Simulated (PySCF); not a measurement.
**17O shieldings along a series**

GIAO PBE0/pcSseg-1 on GFN2-xTB geometries (PySCF 2.14, gas phase, non-relativistic):

```tsv
SMILES	Hirshfeld charge (e) of O	σ(O) (ppm)
C=C(C)[C@@]1([SiH3])C[C@H]1C(C)=O	-0.229	-321.5
CC(=O)[C@@H]1C[C@]1(C)[SiH3]	-0.182	-256.2
CC(=O)[C@@H]1C[C@]1([SiH3])CC#N	-0.221	-303.3
CC#C[C@@]1([SiH3])C[C@H]1C(C)=O	-0.229	-314.4
C#C[C@@]1([SiH3])C[C@@H]1C(C)=O	-0.179	-263.8
CC(=O)[C@@H]1C[C@@]1([SiH3])CN	-0.184	-256.1
CC(=O)[C@@H]1C[C@@]1([SiH3])C1CC1	-0.180	-254.3
CC(=O)[C@@H]1C[C@]1([SiH3])C(Cl)Cl	-0.221	-297.9
CC(=O)[C@@H]1C[C@]1([SiH3])S[SiH3]	-0.215	-316.7
CC[C@@]1([SiH3])C[C@H]1C(C)=O	-0.225	-306.9
```

Task: Fit σ(O) as a line in the Hirshfeld charge of O. How well does it hold?

Result: σ = -38.2 + 1215.2 x, with x in e; correlation +0.96, rms deviation 7.4 ppm, largest 17.3 ppm at `CC(=O)[C@@H]1C[C@]1([SiH3])S[SiH3]`. A charge says how many electrons sit at the atom, not how easily they circulate, so such a line holds only within like compounds.

Task: A further member, `CC(=O)[C@@H]1C[C@@]1([SiH3])C[SiH3]`, has x = -0.180. What does the line predict, and what does the calculation give?

Result: The line gives -256.9 ppm; the calculation -255.0 ppm, a difference of 1.9 ppm, within the usual scatter of the fit.

Run times: 11 timed runs behind this (PBE0/pcSseg-1 NMR shielding; inputs of 19 to 24 atoms) took 65 s to 2.4 min of wall time each (median 1.7 min), on one thread of various Arm Neoverse and Intel Xeon processors. The hosts were shared with other jobs, which can slow a run.
